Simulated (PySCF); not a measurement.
C₆ coefficients of unlike pairs at B3LYP

Calculated with PySCF 2.14 from the dipole response of each species, C₆(A,B) = (3/π) ∫ α_A(iu) α_B(iu) du, in atomic units, from isotropic polarisabilities. For ions this is the dispersion term alone; charge-induced terms of lower order in 1/R come first.

```tsv
species	configuration	basis	relativity	α (bohr³)	C₆ (like pair)
I	[Kr] 4d10 5s2 5p5 (2P)	aug-cc-pVQZ-PP with one added diffuse shell each of s, p, d, f, g type with ECP28MDF (8s8p6d4f3g)	core potential	33.89	365.0
Ca+	[Ar] 4s1 (2S)	aug-cc-pVDZ-X2C (6s5p3d)	spin-free X2C	73.46	520.9
Ra(2+)	[Rn] (1S)	aug-cc-pwCVTZ-X2C (12s11p9d5f)	spin-free X2C	13.62	119.9
Nb	[Kr] 4d4 5s1 (6D)	aug-cc-pVTZ-PP with ECP28MDF (6s6p5d3f2g)	core potential	93.15	1039
```

Q: Estimate C₆ for Ra(2+) with Ca+.

A: The integral gives 181.6. The combination rule 2 C_A C_B / (C_A α_B/α_A + C_B α_A/α_B) gives 168.1 and the geometric mean 249.9.

No spin-orbit coupling is included.

The other pairs:

```
      pair     C₆
     Nb, I  572.9
Nb, Ra(2+)  284.9
    Ca+, I  379.7
   Nb, Ca+  728.8
 Ra(2+), I  199.2
```
